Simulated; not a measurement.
B(Cl)(Me)(SiH3) (CH6BClSi), SMILES [SiH3]B(C)Cl.

Geometry: B3LYP-D3(BJ)/def2-SVP. The structure was generated by enumeration, and PubChem lists no compound with its InChIKey, so it may never have been made.

Two levels are set side by side: PBE/def2-SVPD and CAM-B3LYP/def2-SVPD. Energy differences of separate SCF runs at the same geometry; the states with an electron removed or added have multiplicity 2 and 2. Differences are taken from unrounded values.

| quantity | CAM-B3LYP |
|---|---|
| vertical ionisation energy (eV) | 10.11 |
| vertical singlet–triplet gap (eV) | 3.98 |

Problem. What does PBE give, and how far is it from CAM-B3LYP? (An estimate is asked for; the answer gives what the named calculation found.)

Solution. 
```tsv
quantity	PBE	PBE minus CAM-B3LYP
vertical ionisation energy (eV)	9.61	-0.50
vertical singlet–triplet gap (eV)	3.55	-0.43
```
